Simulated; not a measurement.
Task: Name a neutral molecule of C, Cl, O, Si and H with HOMO–LUMO gap (PBE0/def2-TZVPP) between 9.00 and 9.30 eV and LUMO energy (PBE/def2-TZVPP) between -0.40 and -0.10 eV (PBE0-D4/def2-TZVP geometry).

Result: `CC(C)O[SiH2]Cl` (9.07 eV, -0.30 eV); `CO[SiH2]Cl` (9.15 eV, -0.40 eV); `C[SiH](O)Cl` (9.22 eV, -0.28 eV); `CCO[SiH2]Cl` (9.11 eV, -0.32 eV); `C[Si](C)(O)Cl` (9.10 eV, -0.13 eV); `CC(C)(C)O[Si](Cl)(Cl)OC(C)(C)C` (9.07 eV, -0.14 eV). Other molecules can fit too; these were computed, each in one conformer that needn't be the lowest.

Wall times of runs on species here: PBE0-D4/def2-TZVP vibrational analysis (4 runs), 2 to 5.1 min each. They ran on 2 to 4 threads of Arm Neoverse N1 or Arm Neoverse V2 (where recorded). Some shared hosts; development build.
